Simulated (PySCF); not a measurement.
Ga(H)2(OH)(SH2) (GaH₅OS), SMILES S.[OH][GaH2] (of its parts, which are bonded in the computed structure), neutral, multiplicity 1. Coordinates come from a B3LYP-D3(BJ)/def2-SVP optimisation.

The numbers are results of B3LYP-D3(BJ)/def2-SVP in PySCF, not measurements.

Harmonic wavenumbers (cm⁻¹): 109, 124, 171, 294, 353, 389, 475, 496, 639, 656, 739, 814, 1202, 1949, 1974, 2621, 2688, 3846. Rotational constants (GHz): 8.861, 2.571, 2.099; symmetry number 1.

Work out the zero-point energy and the ideal-gas rigid-rotor harmonic-oscillator thermochemistry at 298.15 K and 1 atm.

ZPE = ½ Σ hcν = ½ × 19537 cm⁻¹ = 27.93 kcal/mol. H − E(el) = 32.84 kcal/mol. Entropy in cal/(mol K): translation 40.33, rotation 26.31, vibration 15.01, total 81.65. G − E(el) = 8.50 kcal/mol. Cp = 24.50 cal/(mol K). Modes under 150 cm⁻¹ make the vibrational entropy uncertain.
